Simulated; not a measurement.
MgC₄⁺, relaxed as a doublet with UKS PBE0-D4/def2-SVP, starting from the GFN1-xTB geometry. Force threshold 0.02 eV/Å.

The structure comes from a short search, and lower isomers may exist.

Start:

```xyz
5

Mg   -0.9199    0.7793   -2.7874
C     0.7186   -0.8549    2.3992
C    -0.1983    0.5918   -0.9688
C     0.0123   -0.0400    0.0594
C     0.3872   -0.4761    1.2976
```

Problem. Estimate the energy that the relaxation releases and the steps that it takes.

Solution. 3.3 kcal/mol, in 6 steps; 8 s on 4 threads of Arm Neoverse V1 on a shared host. No frequencies were taken in this run, so the end may be a saddle point.

Problem. Does the start keep its bonding and symmetry?

Solution. By distances, no bond broke or formed. The bond that changes most is Mg1–C3, from 1.97 to 1.94 Å (atoms count from 1).

Problem. Predict the relaxed structure.

Solution. 
```xyz
5

Mg   -0.8637    0.9432   -2.8032
C     0.7497   -0.8206    2.4348
C    -0.3197    0.3504   -1.0387
C     0.0259   -0.0275    0.0833
C     0.4079   -0.4454    1.3238
```
Bond lengths: 3 × C–C 1.22 to 1.36 Å; 1 × C–Mg 1.94 Å.
